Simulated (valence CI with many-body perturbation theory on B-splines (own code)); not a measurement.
At XIII: E2, M1 decay

Level of theory: relativistic CI+MBPT: five valence electrons over a frozen Dirac-Fock core [Xe] 4f14, radial functions for each j: 7 s, 7 p, 8 d, 6 f, 4 g, 1 h, with the one-electron correlation potential Σ1 (screened to all orders), the two-electron term Σ2, the three-electron term Σ3, Breit, model QED; selected single and double excitations, second order for the rest, scaled by the run's own slope (own B-spline code, finite nucleus).

No measured levels were compared; by estimate terms of the open shell hold to 2 to 4 % of their energy, and close levels can change places. Among the levels kept, up to 540 cm⁻¹ of a level comes from second order outside the variational space, and about a tenth of that is noise between levels of different J, which matters for small intervals. The list stops below the first excitations out of the core. Only levels of the ground parity were solved; by the run's estimate the other parity begins above the list, which can be wrong where configurations are misplaced.

Lines 1 to 50 of 120 in falling wavelength, among levels below 56.659 eV, chosen from the decays that carry over 1 % of a level's rate. Wavelengths and rates use the calculated energies, so an error of 2000 cm⁻¹ moves a line at 10730 Å by 21 % and its rate by three times that or more. Electric multipoles are in the length gauge, E1 and E2 with the static RPA response of the core. Weak lines are less certain than strong ones. Lines between different terms over intervals too small for the method are left out, as are lines whose strength nearly cancels. Branching is blank where the lifetime is uncertain.

Levels are named by their leading jj configuration (3d3/2^4 stands for four electrons in 3d with j = 3/2), which in mixed levels can hold well under half, so a name can repeat and another be missing. Letters in brackets count levels of one name in rising energy.

```
λ vac (Å)                        Upper                        Lower  Type   A (s⁻¹)  Branch %
    28460     (5d3/2^3 5d5/2^2) J=11/2  (5d3/2^3 5d5/2^2) J=7/2 [a]    E2  1.38e-07          
    24800      (5d3/2^3 5d5/2^2) J=9/2     (5d3/2^3 5d5/2^2) J=11/2    M1  9.02e-01      11.1
    13250      (5d3/2^3 5d5/2^2) J=9/2  (5d3/2^3 5d5/2^2) J=7/2 [a]    M1  6.86e+00      84.8
    13250  (5d3/2^3 5d5/2^2) J=5/2 [b]  (5d3/2^3 5d5/2^2) J=3/2 [a]    M1  5.26e+00       1.4
    12700     (5d3/2^2 5d5/2^3) J=13/2     (5d3/2^2 5d5/2^3) J=11/2    M1  3.44e+00       2.3
    10730  (5d3/2^3 5d5/2^2) J=7/2 [b]  (5d3/2^3 5d5/2^2) J=5/2 [b]    M1  8.57e+00      10.3
     9605      (5d3/2^3 5d5/2^2) J=1/2  (5d3/2^3 5d5/2^2) J=3/2 [a]    M1  3.96e+01      98.4
     9468  (5d3/2^2 5d5/2^3) J=7/2 [b]  (5d3/2^2 5d5/2^3) J=5/2 [b]    M1  5.56e+00       1.3
     7660  (5d3/2^2 5d5/2^3) J=5/2 [b]  (5d3/2^3 5d5/2^2) J=3/2 [b]    M1  1.75e+01       1.4
     6177  (5d3/2^3 5d5/2^2) J=7/2 [a]  (5d3/2^3 5d5/2^2) J=5/2 [a]    M1  6.40e+01      16.4
     5844  (5d3/2^2 5d5/2^3) J=3/2 [a]  (5d3/2^2 5d5/2^3) J=5/2 [a]    M1  5.23e+01       2.1
     5634  (5d3/2^2 5d5/2^3) J=7/2 [b]  (5d3/2^2 5d5/2^3) J=9/2 [a]    M1  8.00e+00       1.8
     5629  (5d3/2^3 5d5/2^2) J=3/2 [a]  (5d3/2^3 5d5/2^2) J=5/2 [a]    M1  1.76e+01       1.4
     5422  (5d3/2^3 5d5/2^2) J=7/2 [b]  (5d3/2^3 5d5/2^2) J=7/2 [a]    M1  2.63e+01      31.5
     5292  (5d3/2^2 5d5/2^3) J=3/2 [b]  (5d3/2^2 5d5/2^3) J=3/2 [a]    M1  2.39e+01       3.3
     4986  (5d3/2^2 5d5/2^3) J=9/2 [a]  (5d3/2^3 5d5/2^2) J=7/2 [b]    M1  7.07e+01      11.1
     4939  (5d3/2^2 5d5/2^3) J=9/2 [c]  (5d3/2^2 5d5/2^3) J=7/2 [b]    M1  1.34e+01       1.8
     4844  (5d3/2^3 5d5/2^2) J=3/2 [b]      (5d3/2^3 5d5/2^2) J=1/2    M1  1.47e+01       4.1
     4504  (5d3/2^2 5d5/2^3) J=9/2 [c]  (5d3/2^2 5d5/2^3) J=9/2 [b]    M1  1.11e+02      15.1
     4354  (5d3/2^2 5d5/2^3) J=7/2 [b]  (5d3/2^2 5d5/2^3) J=7/2 [a]    M1  4.51e+01      10.2
     4315  (5d3/2^2 5d5/2^3) J=1/2 [b]  (5d3/2^2 5d5/2^3) J=3/2 [a]    M1  8.70e+01       5.3
     4254  (5d3/2^3 5d5/2^2) J=3/2 [b]  (5d3/2^3 5d5/2^2) J=5/2 [b]    M1  3.50e+01       9.7
     4139  (5d3/2^2 5d5/2^3) J=7/2 [a]  (5d3/2^3 5d5/2^2) J=5/2 [b]    M1  1.49e+02      16.6
     4099  (5d3/2^2 5d5/2^3) J=5/2 [c]  (5d3/2^2 5d5/2^3) J=7/2 [a]    M1  3.13e+01       1.9
     3992  (5d3/2^2 5d5/2^3) J=5/2 [c]  (5d3/2^3 5d5/2^2) J=3/2 [b]    M1  1.85e+02      11.0
     3950  (5d3/2^3 5d5/2^2) J=5/2 [b]  (5d3/2^3 5d5/2^2) J=5/2 [a]    M1  3.54e+02      97.4
     3885  (5d3/2^2 5d5/2^3) J=7/2 [a]      (5d3/2^3 5d5/2^2) J=9/2    M1  2.28e+02      25.3
     3820  (5d3/2^2 5d5/2^3) J=5/2 [a]  (5d3/2^3 5d5/2^2) J=7/2 [a]    M1  1.80e+02       9.1
     3813  (5d3/2^3 5d5/2^2) J=5/2 [a]        (5d3/2^4 5d5/2) J=5/2    M1  6.41e+02     100.0
     3797    (5d3/2 5d5/2^4) J=7/2 [a]  (5d3/2^2 5d5/2^3) J=5/2 [c]    M1  1.11e+02       3.9
     3671  (5d3/2^2 5d5/2^3) J=5/2 [b]  (5d3/2^3 5d5/2^2) J=7/2 [b]    M1  1.10e+02       8.7
     3614  (5d3/2^2 5d5/2^3) J=1/2 [a]      (5d3/2^3 5d5/2^2) J=1/2    M1  4.94e+02      42.1
     3544     (5d3/2^2 5d5/2^3) J=11/2      (5d3/2^3 5d5/2^2) J=9/2    M1  1.03e+02      15.3
     3384  (5d3/2^2 5d5/2^3) J=3/2 [b]  (5d3/2^3 5d5/2^2) J=3/2 [b]    M1  8.14e+00       1.1
     3365    (5d3/2 5d5/2^4) J=7/2 [a]  (5d3/2^2 5d5/2^3) J=9/2 [b]    M1  1.35e+02       4.8
     3358    (5d3/2 5d5/2^4) J=5/2 [a]  (5d3/2^2 5d5/2^3) J=3/2 [a]    M1  1.97e+02       4.7
     3220  (5d3/2^3 5d5/2^2) J=3/2 [b]  (5d3/2^3 5d5/2^2) J=3/2 [a]    M1  6.78e+01      18.9
     3195  (5d3/2^2 5d5/2^3) J=3/2 [a]      (5d3/2^3 5d5/2^2) J=1/2    M1  6.27e+01       2.5
     3183    (5d3/2 5d5/2^4) J=3/2 [a]  (5d3/2^2 5d5/2^3) J=5/2 [c]    M1  8.81e+01       2.5
     3174  (5d3/2^2 5d5/2^3) J=5/2 [c]  (5d3/2^2 5d5/2^3) J=5/2 [a]    M1  3.57e+01       2.1
     3101     (5d3/2^2 5d5/2^3) J=11/2     (5d3/2^3 5d5/2^2) J=11/2    M1  5.68e+02      84.7
     3005  (5d3/2^2 5d5/2^3) J=7/2 [a]  (5d3/2^3 5d5/2^2) J=7/2 [a]    M1  3.10e+02      34.5
     2953       (5d3/2 5d5/2^4) J=11/2  (5d3/2^2 5d5/2^3) J=9/2 [b]    M1  1.53e+02       6.0
     2927  (5d3/2^2 5d5/2^3) J=3/2 [a]  (5d3/2^3 5d5/2^2) J=5/2 [b]    M1  2.30e+02       9.3
     2858  (5d3/2^2 5d5/2^3) J=9/2 [a]     (5d3/2^3 5d5/2^2) J=11/2    M1  2.27e+02      35.6
     2789  (5d3/2^2 5d5/2^3) J=9/2 [b]  (5d3/2^3 5d5/2^2) J=7/2 [b]    M1  1.32e+02       7.2
     2777  (5d3/2^2 5d5/2^3) J=3/2 [b]  (5d3/2^2 5d5/2^3) J=5/2 [a]    M1  1.01e+02      13.9
     2735  (5d3/2^2 5d5/2^3) J=5/2 [b]  (5d3/2^3 5d5/2^2) J=5/2 [b]    M1  6.42e+02      50.9
     2645  (5d3/2^2 5d5/2^3) J=7/2 [b]  (5d3/2^3 5d5/2^2) J=7/2 [b]    M1  1.02e+02      23.2
     2626  (5d3/2^2 5d5/2^3) J=1/2 [a]  (5d3/2^3 5d5/2^2) J=3/2 [a]    M1  6.74e+02      57.4
```

The calculation behind this took 11 min (wall time) on one thread of Intel Xeon at 2.3 GHz. The host was shared with other jobs, which can slow a run.
